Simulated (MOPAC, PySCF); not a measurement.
C16H8O2S2 with the pieces (SMILES) O=C1C(=C2Sc3ccccc3C2=O)Sc2ccccc21, neutral singlet in the gas phase. 

Cartesian coordinates (Å):
```xyz
28

O      1.1345     1.9602     1.1690
C      1.5640     0.9708     0.6103
C      0.6757    -0.0563    -0.0112
C     -0.6757     0.0560     0.0116
S     -1.5603     1.3710     0.7441
C     -3.0974     0.6317     0.2686
C     -4.3580     1.1603     0.5347
C     -5.4775     0.4556     0.0922
C     -5.3527    -0.7537    -0.6031
C     -4.0910    -1.2762    -0.8657
C     -2.9668    -0.5774    -0.4264
C     -1.5640    -0.9710    -0.6100
O     -1.1345    -1.9605    -1.1685
S      1.5603    -1.3712    -0.7439
C      3.0974    -0.6317    -0.2685
C      4.3580    -1.1602    -0.5349
C      5.4775    -0.4554    -0.0925
C      5.3527     0.7538     0.6028
C      4.0910     1.2762     0.8656
C      2.9668     0.5773     0.4265
H     -4.4702     2.1023     1.0758
H     -6.4727     0.8592     0.2944
H     -6.2475    -1.2828    -0.9370
H     -3.9540    -2.2164    -1.4049
H      4.4702    -2.1022    -1.0760
H      6.4727    -0.8590    -0.2948
H      6.2475     1.2830     0.9367
H      3.9540     2.2164     1.4050
```
Charge 0, spin multiplicity 1.

All levels are single points at this geometry (PBE0-D3(BJ)/def2-SVP); Pople sets use spherical d functions. Orbital energies aren't observables, and empty levels follow the basis.

ωB97X-D3(BJ)/def2-SVP in PySCF gives gap (eV) = 6.91.

Question: Estimate the gap (eV) from each of these levels: B3LYP-D3(BJ)/def2-SVP in PySCF; PBE-D3(BJ)/def2-SVP in PySCF; B3LYP/6-31G* in PySCF; PBE/6-31G* in PySCF; HF/6-31G* in PySCF; AM1 in MOPAC; PM3 in MOPAC; PM6 in MOPAC; PM7 in MOPAC.

Answer: 
```json
[
 {"level": "B3LYP-D3(BJ)/def2-SVP in PySCF", "gap (eV)": "2.74"},
 {"level": "PBE-D3(BJ)/def2-SVP in PySCF", "gap (eV)": "1.51"},
 {"level": "B3LYP/6-31G* in PySCF", "gap (eV)": "2.81"},
 {"level": "PBE/6-31G* in PySCF", "gap (eV)": "1.56"},
 {"level": "HF/6-31G* in PySCF", "gap (eV)": "8.35"},
 {"level": "AM1 in MOPAC", "gap (eV)": "6.66"},
 {"level": "PM3 in MOPAC", "gap (eV)": "6.88"},
 {"level": "PM6 in MOPAC", "gap (eV)": "6.76"},
 {"level": "PM7 in MOPAC", "gap (eV)": "6.55"}
]
```
